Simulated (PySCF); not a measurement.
Identify the unknown among the candidates.

All candidates are C7H13P.

* NMR, other nuclei: isotropic shieldings of nuclei other than C and H, by class: 372 (1 P) ppm [GIAO PBE0/pcSseg-1]
* Dipole: 1.32 D [PBE0/pcSseg-1]
* 13C NMR: chemical shifts (computed TMS as zero) by class: 146.5 (1 C), 129.2 (1 C), 43.0 (1 C), 36.0 (2 C), 27.5 (2 C) ppm [GIAO PBE0/pcSseg-1]
* 1H NMR: chemical shifts (computed TMS as zero) by class: 6.53 (1 H), 5.96 (1 H), 5.81 (1 H), 4.12 (1 H), 2.03 (1 H), 1.91 (2 H), 1.86 (2 H), 1.76 (2 H), 1.28 (2 H) ppm [GIAO PBE0/pcSseg-1]
* Rotational structure: rotational constants A, B, C: 3.945, 0.889, 0.818 GHz [GFN2-xTB]

The electronic properties come from PySCF, for the isolated species, density fitting. Levels stand in brackets. Geometry: GFN2-xTB, one conformer, isolated molecule. GFN2-xTB frequencies show an imaginary mode (44i cm⁻¹), so this geometry is no minimum at that level. Each NMR value is the plain mean over a class of atoms that symmetry, rotation or inversion makes alike.

Problem. Which candidate is it?
A. `C=CPC1CCCC1`
B. `CC=C=PCC(C)C`
C. `C#C[P@](=C)(C)CCC`

Solution. A. It is `C=CPC1CCCC1`. Numbering: `[CH2:1]=[CH:2][PH:3][CH:4]1[CH2:5][CH2:6][CH2:7][CH2:8]1`. 7 carbons fall into 5 classes; from least to most shielded: alkene CH carbon [C2] (146.5 ppm), terminal =CH2 carbon [C1] (129.2 ppm), ring sp3 carbon bound to phosphorus [C4] (43.0 ppm), ring CH2 carbon [C5/C8] (36.0 ppm, 2 C, up to 2.1 ppm apart in this geometry), ring CH2 carbon [C6/C7] (27.5 ppm, 2 C). Hydrogen classes from least to most shielded: 1 H on an alkene CH carbon, C2 (6.53 ppm), 1 H on a terminal =CH2 carbon, C1 (5.96 ppm), 1 H on a terminal =CH2 carbon, C1 (5.81 ppm), 1 H on a phosphine phosphorus, P3 (4.12 ppm), 1 H on an sp3 carbon bound to phosphorus, C4 (2.03 ppm), 2 H on 2 ring CH2 carbons, C5/C8 (1.91 ppm), 2 H on 2 ring CH2 carbons, C6/C7 (1.86 ppm), 2 H on 2 ring CH2 carbons, C6/C7 (1.76 ppm), 2 H on 2 ring CH2 carbons, C5/C8 (1.28 ppm). The other shieldings belong to: 372 ppm, phosphine phosphorus [P3]. The optimised geometry has point group C1 and is an asymmetric top.

The others, at the same levels:
- `C#C[P@](=C)(C)CCC` fails: it has 7 carbon classes against 5; its computed 13C shifts are 97.2 (1 C), 88.1 (1 C), 35.8 (1 C), 33.4 (1 C), 21.4 (1 C), 17.0 (1 C), -5.3 (1 C) ppm, 1H shifts are 2.30 (1 H), 2.18 (1 H), 2.00 (1 H), 1.77 (1 H), 1.54 (1 H), 1.44 (3 H), 1.35 (3 H), -0.19 (2 H) ppm and rotational constant A is 1.968 GHz (against 3.945 GHz).
- `CC=C=PCC(C)C` fails: it has 6 carbon classes against 5; its computed 13C shifts are 267.8 (1 C), 111.9 (1 C), 44.7 (1 C), 37.1 (1 C), 25.8 (2 C), 19.8 (1 C) ppm, 1H shifts are 6.28 (1 H), 1.91 (3 H), 1.75 (2 H), 1.60 (1 H), 1.09 (6 H) ppm and rotational constant A is 2.560 GHz (against 3.945 GHz).

Each candidate is one conformer, not necessarily the lowest. Dipoles, sizes and rotational constants follow the conformer. The torsions of the flexible species, by atom-mapped SMILES:
- `[CH:1]#[C:2][P@:3](=[CH2:4])([CH3:5])[CH2:6][CH2:7][CH3:8]`: C2–P3–C6–C7 -84°, P3–C6–C7–C8 65°
- `[CH3:1][CH:2]=[C:3]=[P:4][CH2:5][CH:6]([CH3:7])[CH3:8]`: C3–P4–C5–C6 89°, P4–C5–C6–C7 62°

The conformers of `C=CPC1CCCC1` aren't listed.

Timing: 3 timed runs behind this (PBE0/pcSseg-1 NMR shielding; inputs of 21 atoms) needed 66 s to 1.7 min of wall time each, on one thread of Arm Neoverse N1 or Intel Xeon Platinum 8259CL (where recorded). Some hosts were shared with other jobs, which can slow a run.
